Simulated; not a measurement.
Exchange energies: the exact (Fock) value of the Kohn-Sham orbitals and density-functional approximations, as 100 (|E| - |E exact|)/|E exact|, negative where the magnitude is too small. Species: O4+ [He] 2s2; As [Ar] 3d10 4s2 4p3; Tc2+ [Kr] 4d5; Cd+ [Kr] 4d10 5s1; No [Rn] 5f14 7s2. Calculated with a radial shooting solver on a logarithmic mesh with Libxc functionals: non-relativistic Kohn-Sham, exchange-only B88, spin-polarised, spherical densities, point nucleus. Every spin shell is full or empty, so the densities are truly spherical. Functionals are evaluated on that one density, not self-consistently.

functional            O4+        As      Tc2+       Cd+        No
exact (hartree)  -5.94637  -81.3525  -124.009  -148.609  -511.660
LDA                -12.69     -5.61     -5.19     -4.91     -3.36
PW86                +0.75     +0.23     -0.12     -0.15     -0.42
G96                 -0.11     +0.44     +0.32     +0.36     +0.52
APBE                +0.63     +0.59     +0.33     +0.34     +0.24
TPSS                +0.52     +0.06     -0.23     -0.25     -0.44
revTPSS             +0.31     -0.66     -0.89     -0.89     -0.84
TASK                -2.97     -2.44     -2.32     -2.24     -1.63
MVS                 -0.63     +0.12     +0.05     +0.09     +0.05

Time and hardware: 5 timed runs behind this took 0.05 to 0.23 s of wall time each (median 0.15 s), on one thread (processor not recorded).
